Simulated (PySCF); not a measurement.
Intended: C2H5 (SMILES [CH2-]C), charge -1, singlet, geometry from GFN2-xTB (in this run its highest filled SCF level lies above zero, so its values depend strongly on the basis, on diffuse functions most of all), M062X/6-31G, TDA (PySCF).

PySCF was given this input:
```python
from pyscf import gto, scf, dft, tdscf

mol = gto.Mole()
mol.atom = '''
    C    -0.010306    0.120392    0.842392
    C     0.007773    0.030426   -0.681039
    H    -0.900603   -0.502183    1.184667
    H     0.877217   -0.494407    1.205306
    H     0.017890   -0.994146   -1.166430
    H    -0.873090    0.539050   -1.106087
    H     0.893784    0.546778   -1.085575
'''
mol.basis = 'sto-3g'
mol.charge = -1
mol.spin = 0
mol.verbose = 4
mol.build()

mf = dft.RKS(mol)
mf.xc = 'm062x'
mf.kernel()
td = mf.TDA()
td.nstates = 5
td.kernel()
td.analyze()
```

Output, abridged:

```
PySCF version 2.14.0

[INPUT] verbose = 4
[INPUT] num. atoms = 7
[INPUT] num. electrons = 18
[INPUT] charge = -1
[INPUT] spin (= nelec alpha-beta = 2S) = 0
[INPUT] symmetry False subgroup None
[INPUT] Mole.unit = angstrom
[INPUT] Symbol           X                Y                Z      unit          X                Y                Z       unit  Magmom
[...]
nuclear repulsion = 36.2577306922632
number of shells = 11
number of NR pGTOs = 45
number of NR cGTOs = 15
basis = sto-3g
ecp = {}

******** <class 'pyscf.dft.rks.RKS'> ********
method = RKS
initial guess = minao
damping factor = 0
level_shift factor = 0
DIIS = <class 'pyscf.scf.diis.CDIIS'>
diis_start_cycle = 1
diis_space = 8
diis_damp = 0
SCF conv_tol = 1e-09
SCF conv_tol_grad = None
SCF max_cycles = 50
direct_scf = True
direct_scf_tol = 1e-13
XC library pyscf.dft.libxc version 7.1.2
    S. Lehtola, C. Steigemann, M. J. T. Oliveira, and M. A. L. Marques,  SoftwareX 7, 1–5 (2018)
XC functionals = m062x
    Y. Zhao and D. G. Truhlar,  Theor. Chem. Acc. 120, 215 (2008)
    Y. Zhao and D. G. Truhlar,  Theor. Chem. Acc. 120, 215 (2008)
radial grids:
    Treutler-Ahlrichs [JCP 102, 346 (1995); DOI:10.1063/1.469408] (M4) radial grids

becke partition: Becke, JCP 88, 2547 (1988); DOI:10.1063/1.454033
pruning grids: <function nwchem_prune>
grids dens level: 3
symmetrized grids: False
atomic radii adjust function: <function treutler_atomic_radii_adjust>
small_rho_cutoff = 0
Set gradient conv threshold to 3.16228e-05
Initial guess from minao.
tot grids = 77280
init E= -78.0279860510159
[...]
cycle= 1 E= -77.9278818205742  delta_E=  0.1  |g|= 0.433  |ddm|= 2.97
[...]
cycle= 2 E= -77.9796406742169  delta_E= -0.0518  |g|= 0.201  |ddm|= 0.963
[...]
cycle= 3 E= -77.9944380664643  delta_E= -0.0148  |g|= 0.0128  |ddm|= 0.339
[...]
cycle= 4 E= -77.9945051035457  delta_E= -6.7e-05  |g|= 0.00569  |ddm|= 0.0312
[...]
cycle= 5 E= -77.9945168955111  delta_E= -1.18e-05  |g|= 0.000593  |ddm|= 0.011
[...]
cycle= 6 E= -77.9945171209355  delta_E= -2.25e-07  |g|= 5.17e-05  |ddm|= 0.00234
[...]
cycle= 7 E= -77.9945171226202  delta_E= -1.68e-09  |g|= 4.07e-06  |ddm|= 0.000196
[...]
cycle= 8 E= -77.9945171226319  delta_E= -1.17e-11  |g|= 5.25e-07  |ddm|= 1.48e-05
[...]
Extra cycle  E= -77.9945171226322  delta_E= -2.7e-13  |g|= 1.36e-07  |ddm|= 1.8e-06
converged SCF energy = -77.9945171226322

******** <class 'pyscf.tdscf.rks.TDA'> for <class 'pyscf.dft.rks.RKS'> ********
nstates = 5 singlet
deg_eia_thresh = 1.000e-03
wfnsym = None
conv_tol = 1e-05
eigh lindep = 1e-12
eigh level_shift = 0
eigh max_cycle = 100

Excitation energies (eV)
[ 9.8843267  10.46877455 11.71615262 12.27465936 13.01631572]

** Singlet excitation energies and oscillator strengths **
Excited State   1:      9.88433 eV    125.44 nm  f=0.0309
       9 -> 11        0.69969
Excited State   2:     10.46877 eV    118.43 nm  f=0.2624
       9 -> 10       -0.68780
       9 -> 14       -0.12759
Excited State   3:     11.71615 eV    105.82 nm  f=0.0255
       9 -> 12        0.67891
       9 -> 13        0.18215
Excited State   4:     12.27466 eV    101.01 nm  f=0.0104
       9 -> 12        0.18433
       9 -> 13       -0.67998
Excited State   5:     13.01632 eV     95.25 nm  f=0.0256
       9 -> 10        0.12569
       9 -> 14       -0.68622

** Transition electric dipole moments (AU) **
state          X           Y           Z        Dip. S.      Osc.
  1         0.3570      0.0015      0.0041      0.1274      0.0309
  2        -0.0125      0.2847      0.9705      1.0231      0.2624
  3         0.0016      0.2122     -0.2095      0.0889      0.0255
  4        -0.0019     -0.0480      0.1795      0.0345      0.0104
  5         0.0008     -0.2832      0.0022      0.0802      0.0256

** Transition velocity dipole moments (imaginary part, AU) **
state          X           Y           Z        Dip. S.      Osc.
  1         0.0941      0.0004      0.0011      0.0088      0.0162
  2        -0.0020     -0.0124      0.1753      0.0309      0.0535
  3         0.0007     -0.0083     -0.0537      0.0029      0.0046
  4        -0.0020      0.0871      0.1365      0.0262      0.0388
  5        -0.0000     -0.1588      0.0498      0.0277      0.0386

** Transition magnetic dipole moments (imaginary part, AU) **
state          X           Y           Z
  1        -0.0027     -0.1282      0.2857
  2        -0.5555     -0.0024     -0.0064
  3        -0.1159     -0.0006     -0.0012
  4        -0.3239     -0.0014     -0.0038
  5        -0.6470     -0.0021     -0.0083
```

Problem. Why isn't this the intended calculation, and what should change?

Solution. A minimal basis was used for excited states. The run ends without an error and gives excitation energies of 9.88, 10.47, 11.72, 12.27, 13.02 eV, where the correct input gives 4.38, 5.69, 5.86, 6.62, 7.07 eV. Mend: 6-31G.
```diff
 '''
-mol.basis = 'sto-3g'
+mol.basis = '6-31g'
 mol.charge = -1
```
